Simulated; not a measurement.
Caution, from a PySCF single point (PBE0-D3(BJ)/def2-TZVP) at this geometry: the restricted solution is unstable towards spin-unrestricted or complex orbitals, so a lower solution exists and this singlet may not be the ground state. This singlet lies 0.08 eV above the relaxed triplet at the level B3LYP/cc-pVTZ // PBE0-D3(BJ)/def2-TZVP (unnamed code); other levels give the other order.

A geometry relaxed with PBE0-D3(BJ)/def2-TZVP (unnamed code), charge 0, multiplicity 1:

```xyz
7

C      1.4400    -0.5152    -0.2248
H     -0.2794    -1.6479     0.3272
H     -0.5504     1.3417    -0.3389
C      0.0548    -0.6303     0.1343
C     -0.8546     0.3381    -0.0642
Cl     2.1071     0.9871     0.2055
H     -1.9174     0.1265    -0.0391
```

Question: Write the SMILES of this molecule.

Answer: `C=C[C]Cl`
